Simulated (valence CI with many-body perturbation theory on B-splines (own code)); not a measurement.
**Db XLI: calculated level list**

Level of theory: configuration interaction combined with many-body perturbation theory (CI+MBPT): five valence electrons over a frozen Dirac-Fock core [Kr] 4d10 4f14, a basis of 9 s, 9 p, 8 d, 6 f, 3 g, 1 h functions for each j, with the one-electron correlation potential Σ1, the two-electron term Σ2, the three-electron term Σ3, Breit, model QED; selected CI, second order for the rest, scaled by the run's own slope (own B-spline code, finite nucleus).

No measured spectrum was set against this ion. As an estimate, large intervals hold to a few tenths of a per cent, small ones and those within an open d or f shell to about a per cent. The list stops below the first excitations out of the core. The start configuration was taken from a lighter ion of the sequence.

Levels 1 to 9 of 9, with energies above the lowest level, (5s^2 5p1/2^2 5p3/2) J=3/2. "Leading %" is the weight of the configuration and term that name the level; weights of strongly mixed levels are sums over their largest components and can fall short, so below about 35 % the name and the second component can differ from the true leading terms, or belong to a minority configuration. In the jj column 3d3/2^4 stands for four electrons in 3d with j = 3/2. Lifetimes count E1, E2, E3, M1 and M2 decay at the calculated energies, and are blank where another channel may lead or the interval is too uncertain; long ones can be off by a factor of two.

```csv
No.,Configuration,Term,J,E (cm⁻¹),Leading %,Second component,g,Lifetime,Leading jj
1,5s2.5p3,2P°,3/2,0,49,27 % 5s2.5p3 2D°,1.343,,5s^2 5p1/2^2 5p3/2 (100 %)
2,5s2.5p2.5d,2D,3/2,1180400,42,33 % 5s2.5p2.5d 4F,0.789,23.6 ps,5s^2 5p1/2^2 5d3/2 (99 %)
3,5s2.5p3,4S°,3/2,1344400,55,44 % 5s2.5p3 2D°,1.463,23.1 ns,5s^2 5p1/2 5p3/2^2 (100 %)
4,5s2.5p3,2D°,5/2,1377000,99,,1.196,52.9 ns,5s^2 5p1/2 5p3/2^2 (99 %)
5,5s2.5p3,2P°,1/2,1420900,99,,0.660,31.2 ns,5s^2 5p1/2 5p3/2^2 (99 %)
6,5s2.5p2.5d,2D,5/2,1465400,35,19 % 5s2.5p2.5d 4D,1.202,1.86 ps,5s^2 5p1/2^2 5d5/2 (99 %)
7,5s.5p4,4P,5/2,2121200,68,29 % 5s.5p4 2D,1.470,2.33 ps,5s 5p1/2^2 5p3/2^2 (97 %)
8,5s.5p4,2S,1/2,2216000,62,25 % 5s.5p4 4P,2.044,1.04 ps,5s 5p1/2^2 5p3/2^2 (96 %)
9,5s.5p4,2P,3/2,2223400,48,34 % 5s.5p4 2D,1.186,512 fs,5s 5p1/2^2 5p3/2^2 (94 %)
```

The ionisation energy to 5s2.5p2 3P_0 of the next ion comes out as 1519.3 eV. All 9 levels together are meant to be complete up to 2434100 cm⁻¹.

Run time: the run behind this took 74 s on one thread of Intel Xeon 6975P-C (Granite Rapids). The host was shared with other jobs, which can slow a run.
